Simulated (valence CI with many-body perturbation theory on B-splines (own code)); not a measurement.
Level structure of Bh LXXV

Computed by valence CI with perturbative core correlation (CI+MBPT): five valence electrons over a frozen Dirac-Fock core [Ar] 3d10, radial functions for each j: 9 s, 9 p, 8 d, 6 f, 3 g, 1 h, with the one-electron correlation potential Σ1, the two-electron term Σ2, the three-electron term Σ3, Breit, model QED; selected CI, second order for the rest (own B-spline code, finite nucleus).

The last digits are not significant, and no measured levels were compared; by estimate large intervals hold to a few tenths of a per cent, small ones and those within an open d or f shell to about a per cent. Among the levels kept, up to 560 cm⁻¹ of a level comes from second order outside the variational space, and about a tenth of that is noise between levels of different J, which matters for small intervals.

Levels 1 to 45 of 62, with energies above the lowest level, (4s^2 4p1/2^2 4p3/2) J=3/2. "Leading %" is the weight of the configuration and term that name the level; weights of strongly mixed levels are sums over their largest components and can fall short. In the jj column 3d3/2^4 stands for four electrons in 3d with j = 3/2.

```
No.  Configuration  Term    J  E (Ry)  Leading %                      Leading jj   Second component      g
  1         4s²4p³   ²P°  3/2    0.00         49      4s^2 4p1/2^2 4p3/2 (100 %)    28 % 4s²4p³ ²D°  1.328
  2       4s²4p²4d    ²D  3/2   20.47         43      4s^2 4p1/2^2 4d3/2 (100 %)   32 % 4s²4p²4d ⁴F  0.782
  3       4s²4p²4d    ²D  5/2   31.40         36      4s^2 4p1/2^2 4d5/2 (100 %)   18 % 4s²4p²4d ⁴D  1.191
  4         4s²4p³   ⁴S°  3/2   52.45         55      4s^2 4p1/2 4p3/2^2 (100 %)    44 % 4s²4p³ ²D°  1.456
  5         4s²4p³   ²D°  5/2   52.82         68       4s^2 4p1/2 4p3/2^2 (68 %)  10 % 4s²4p²4f ²F°  1.079
  6         4s²4p³   ²D°  5/2   53.61         32       4s^2 4p1/2^2 4f5/2 (68 %)  22 % 4s²4p²4f ²F°  0.951
  7         4s²4p³   ²P°  1/2   53.94        100      4s^2 4p1/2 4p3/2^2 (100 %)                     0.646
  8       4s²4p²4f   ²F°  7/2   56.83         38      4s^2 4p1/2^2 4f7/2 (100 %)  17 % 4s²4p²4f ⁴F°  1.133
  9          4s4p⁴    ⁴P  5/2   67.01         66       4s 4p1/2^2 4p3/2^2 (97 %)      31 % 4s4p⁴ ²D  1.455
 10          4s4p⁴    ²S  1/2   68.91         62       4s 4p1/2^2 4p3/2^2 (94 %)      23 % 4s4p⁴ ⁴P  2.005
 11          4s4p⁴    ²P  3/2   69.03         47       4s 4p1/2^2 4p3/2^2 (89 %)      31 % 4s4p⁴ ²D  1.177
 12       4s²4p²4d    ⁴F  5/2   72.75         46   4s^2 4p1/2 4p3/2 4d3/2 (99 %)   44 % 4s²4p²4d ²F  0.958
 13       4s²4p²4d    ⁴F  3/2   72.89         40   4s^2 4p1/2 4p3/2 4d3/2 (98 %)   26 % 4s²4p²4d ⁴D  0.887
 14       4s²4p²4d    ⁴D  1/2   72.89         80   4s^2 4p1/2 4p3/2 4d3/2 (99 %)   13 % 4s²4p²4d ²P  0.191
 15       4s²4p²4d    ²G  7/2   73.43         57   4s^2 4p1/2 4p3/2 4d3/2 (99 %)   25 % 4s²4p²4d ²F  1.007
 16       4s²4p²4d    ²D  5/2   75.29         38   4s^2 4p1/2 4p3/2 4d3/2 (98 %)   24 % 4s²4p²4d ²F  1.136
 17       4s²4p²4d    ²D  3/2   75.61         36   4s^2 4p1/2 4p3/2 4d3/2 (91 %)   26 % 4s²4p²4d ²P  1.184
 18       4s²4p²4d    ²P  1/2   75.69         39   4s^2 4p1/2 4p3/2 4d3/2 (95 %)   32 % 4s²4p²4d ⁴P  1.670
 19       4s²4p²4d    ⁴D  7/2   82.70         49  4s^2 4p1/2 4p3/2 4d5/2 (100 %)   36 % 4s²4p²4d ⁴F  1.303
 20       4s²4p²4d    ²G  9/2   83.43         65  4s^2 4p1/2 4p3/2 4d5/2 (100 %)   34 % 4s²4p²4d ⁴F  1.175
 21       4s²4p²4d    ²P  3/2   83.61         48   4s^2 4p1/2 4p3/2 4d5/2 (99 %)   23 % 4s²4p²4d ⁴P  1.319
 22       4s²4p²4d    ²F  5/2   83.85         39   4s^2 4p1/2 4p3/2 4d5/2 (99 %)   26 % 4s²4p²4d ²D  1.102
 23       4s²4p²4d    ⁴P  5/2   84.93         42   4s^2 4p1/2 4p3/2 4d5/2 (98 %)   37 % 4s²4p²4d ²D  1.294
 24       4s²4p²4d    ²F  7/2   85.18         68   4s^2 4p1/2 4p3/2 4d5/2 (99 %)   17 % 4s²4p²4d ⁴F  1.134
 25       4s²4p²4d    ²D  3/2   85.50         60   4s^2 4p1/2 4p3/2 4d5/2 (99 %)   23 % 4s²4p²4d ²P  0.936
 26       4s²4p²4d    ²P  1/2   85.64         55   4s^2 4p1/2 4p3/2 4d5/2 (98 %)   38 % 4s²4p²4d ²S  1.217
 27        4s4p³4d   ⁴D°  5/2   87.25         29   4s 4p1/2^2 4p3/2 4d3/2 (98 %)   16 % 4s4p³4d ⁶D°  1.236
 28        4s4p³4d   ⁴D°  3/2   87.31         29   4s 4p1/2^2 4p3/2 4d3/2 (98 %)   19 % 4s4p³4d ⁶D°  1.239
 29        4s4p³4d   ⁴P°  1/2   87.36         48   4s 4p1/2^2 4p3/2 4d3/2 (99 %)   24 % 4s4p³4d ⁶D°  2.273
 30        4s4p³4d   ²F°  7/2   87.94         26   4s 4p1/2^2 4p3/2 4d3/2 (98 %)   22 % 4s4p³4d ⁴F°  1.212
 31        4s4p³4d   ²D°  3/2   89.07         34   4s 4p1/2^2 4p3/2 4d3/2 (93 %)   14 % 4s4p³4d ⁴D°  1.005
 32        4s4p³4d   ²F°  5/2   89.61         36   4s 4p1/2^2 4p3/2 4d3/2 (96 %)   20 % 4s4p³4d ⁴G°  0.924
 33        4s4p³4d   ⁴D°  1/2   89.72         44   4s 4p1/2^2 4p3/2 4d3/2 (95 %)   30 % 4s4p³4d ²P°  0.540
 34       4s²4p4d²   ⁴G°  5/2   93.72         48       4s^2 4p1/2 4d3/2^2 (95 %)  36 % 4s²4p4d² ²F°  0.758
 35       4s²4p4d²   ²P°  1/2   96.04         47       4s^2 4p1/2 4d3/2^2 (95 %)  35 % 4s²4p4d² ⁴D°  0.642
 36       4s²4p4d²   ²D°  3/2   96.59         40       4s^2 4p1/2 4d3/2^2 (93 %)  30 % 4s²4p4d² ⁴F°  0.805
 37        4s4p³4d   ⁴F°  9/2   97.02         51   4s 4p1/2^2 4p3/2 4d5/2 (98 %)   24 % 4s4p³4d ⁶D°  1.328
 38        4s4p³4d   ²D°  5/2   98.22         29   4s 4p1/2^2 4p3/2 4d5/2 (98 %)   22 % 4s4p³4d ⁴D°  1.361
 39        4s4p³4d   ⁴D°  7/2   98.79         31   4s 4p1/2^2 4p3/2 4d5/2 (96 %)   21 % 4s4p³4d ²F°  1.257
 40        4s4p³4d   ²D°  3/2   99.00         37   4s 4p1/2^2 4p3/2 4d5/2 (96 %)   17 % 4s4p³4d ⁴D°  1.110
 41        4s4p³4d   ⁴D°  7/2   99.58         32   4s 4p1/2^2 4p3/2 4d5/2 (93 %)   28 % 4s4p³4d ²F°  1.207
 42        4s4p³4d   ²P°  1/2  100.28         49   4s 4p1/2^2 4p3/2 4d5/2 (98 %)   29 % 4s4p³4d ⁴D°  0.726
 43        4s4p³4d   ²P°  3/2  100.54         32   4s 4p1/2^2 4p3/2 4d5/2 (93 %)   13 % 4s4p³4d ²D°  1.327
 44        4s4p³4d   ²D°  5/2  100.84         35   4s 4p1/2^2 4p3/2 4d5/2 (93 %)   22 % 4s4p³4d ²F°  1.105
 45       4s²4p4d²   ⁴G°  7/2  103.88         44   4s^2 4p1/2 4d3/2 4d5/2 (85 %)  13 % 4s²4p4d² ²G°  1.003
```

The ionisation energy to 4s²4p² ³P0 of the next ion comes out as 5828.5 eV (NIST: 5830 ± 90 eV (theoretical)). All 62 levels together are meant to be complete up to 108.27 Ry.

The run behind this took 5.8 min of wall time on one thread of AMD EPYC 7R43 (Zen 3). The host was shared, so the time is rough.
